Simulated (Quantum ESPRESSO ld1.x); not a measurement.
Values are calculated unless marked as measured or tabulated.
One sound ld1.x (Quantum ESPRESSO 7.5) input for the francium ion Fr3+ gives E = -24243.971 hartree in 24 iterations:

```
 &input
    zed=87.0,
    iswitch=1,
    rel=1,
    lsd=1,
    dft='PW',
    config='[Hg] 6p4',
    verbosity='high',
    prefix='ld1',
    max_out_wfc=37,
    file_charge='ld1.rho',
 /
```

Changed or added lines, one case at a time, and what came of them:

- config='[Yb] 6p4': refused. The program stops in el_config with "wrong core: Yb": the cores known are He, Ne, Ar, Kr, Xe, Hg and Rn.
- dft='HF': refused. The program stops in ld1_setup with "HF not implemented yet": ld1.x has no Hartree-Fock; KLI and OEP are its exact-exchange options.
- ecut=1: refused. The program stops in ld1_readin with "reading input namelist": the namelist holds a keyword that &input does not know.
- config='[Hg] 6p4 7s4': refused. The program stops in el_config with "wrong occupancy:4": an s shell holds at most 2 electrons.
- noscf=.true.: refused. The program stops in ld1_readin with "hydrogenic levels available only with lsd=0": noscf gives hydrogenic levels and needs lsd = 0.
- config='[Hg] 6p4 6p4': refused. The program stops in occ_spin with "wrong occupations": a shell may stand twice only as spin up and down (lsd = 1) or as its two j (rel = 2, l > 0), within their capacities.
- xmin=-14.0: usable despite the warning. The mesh starts very near the nucleus, where rounding noise provokes warnings (final residual 3e-13); the energy differs from the default mesh by -0.0002665 hartree, which is rather the error of the default start.
